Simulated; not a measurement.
## A basis-limit estimate, worked out

An elementary step of CH₆AlNO, singlet (CH₆AlNO ([CH3][NH][AlH][OH]) → CH₅N ([CH3][NH2]) + AlHO ([O][AlH]) (still joined by a long Al–N bond); Al–N, O–H broken or loosened, N–H formed or tightened). “Start” and “end” are the PBE0-D4/def2-TZVP structures reached by relaxing down either side of its saddle point, with the molecules still in contact.

Basis: def2-TZVPP and def2-QZVPP; cores frozen in the correlated methods.

Energies in eV:

| quantity | end | start |
| --- | --- | --- |
| Hartree–Fock, triple zeta (X = 3) | -11229.38722 | -11231.70761 |
| Hartree–Fock, quadruple zeta (X = 4) | -11229.82609 | -11232.14845 |
| MP2 correlation, X = 3 | -19.90034 | -19.41241 |
| MP2 correlation, X = 4 | -21.32888 | -20.84070 |
| CCSD(T) correlation, X = 3 | -21.38087 | -20.94685 |

Question: Work out the step energy at the basis limit: extrapolate Hartree–Fock as E(X) = E∞ + A exp(−7.88 √X) and the MP2 correlation as E(X) = E∞ + B X^−2.97 (the exponents that Neese and Valeev fitted for def2-TZVPP and QZVPP), then add CCSD(T) − MP2 in triple zeta.

Answer: Each step is linear, so take the differences first (end − start): Hartree–Fock 2.32039 (X = 3) and 2.32236 (X = 4); MP2 correlation -0.48793 and -0.48818; CCSD(T) correlation -0.43402.
Two points give E∞ = E(4) + w [E(4) − E(3)], with w = 1/(exp(7.88 (2 − √3)) − 1) = 0.1377 for Hartree–Fock and w = 1/((4/3)^2.97 − 1) = 0.7407 for the correlation.
Hartree–Fock: 2.32236 + 0.1377 × 0.00197 = 2.3226 eV.
MP2 correlation: -0.48818 + 0.7407 × (-0.00025) = -0.4884 eV.
CCSD(T) − MP2: -0.43402 − (-0.48793) = 0.0539 eV.
Sum: 2.3226 + (-0.4884) + 0.0539 = 1.8881 eV, or 43.54 kcal/mol. Plain CCSD(T) in triple zeta gives 1.8864 eV, so the larger basis shifts the result by 0.0017 eV.

No T1 diagnostic of these runs exceeds 0.022.

Labels in which every atom is bracketed show which atoms are joined, not bond orders.

For scale, one of the runs: CCSD(T)/def2-TZVPP, 219 basis functions, launched by `dft run in.yaml --threads 4 --pin off --events-out ev --progress --plain --max-ram 9574MiB`. Hardware: 4 CPU threads of an Arm Neoverse V1, shared host. Wall time 60 s; peak host memory 3.4 GiB.
